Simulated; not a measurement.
Reactions of B$_{2}$ClFH$_{2}$, SMILES `FBBCl`.

Gas-phase electronic energies from the program, PBE0-D4/def2-TZVP geometries. CCSD(T)/CBS adds triple-zeta CCSD(T) − MP2 to the extrapolated MP2 energy (def2 sets, frozen cores). This one scheme is used for every species. Functionals use def2-TZVPP. def2 core potentials past Kr. For In, Se outer-core shells are correlated without core-valence functions, which leaves a few kJ/mol of doubt a bond. Scalar relativity is left out up to krypton. Each species was taken in one conformer, which may not be the lowest.

```csv
reaction,PBE0-D4 (kJ/mol),HF/CBS(def2) (kJ/mol),ωB97M-V (kJ/mol)
`FBBCl` + `C=C` → `C=CBCl` + `BF`,-56,-60,-59
`FBBCl` + `[SiH3][SeH]` → `[SiH3][Se]BCl` + `BF`,-99,-88,-99
`FBBCl` + `[OH][InH2]` → `FB[O][InH2]` + `BCl`,-194,-212,-206
`FBBCl` + H₂S → `SBBCl` + H–F,22,60,34
`FBBCl` + CH₄ → `CBBF` + HCl,94,97,94
`FBBCl` + `C#C[SeH]` → `C#C[Se]BF` + `BCl`,-97,-92,-98
`FBBCl` + H₂Se → `ClBB[SeH]` + H–F,27,66,41
`FBBCl` + `OCF` → `FBOCF` + `BCl`,-160,-180,-170
`FBBCl` + H–F → `FBBF` + HCl,-32,-52,-39
`FBBCl` + H₂ → `BBCl` + H–F,106,105,112
```

**Question.** Give the CCSD(T)/CBS values in the same order. (An estimate is asked.)

**Answer.** Computed: -57, -104, -203, 26, 96, -100, 27, -166, -32, 106 kJ/mol.

Largest T1 diagnostic: 0.017, for `[OH][InH2]`.

Wall times of runs on species here (2 to 9 atoms): PBE0-D4/def2-TZVPP single point (24 runs), 0.05 to 5 s each on 2 to 4 threads; PBE0-D4/def2-TZVP vibrational analysis (23 runs), 0.15 s to 3.1 min each on 2 threads. They ran on various AMD EPYC, Arm Neoverse and Intel Xeon processors (where recorded). Some hosts were shared, so the times are rough. The program was a development build.
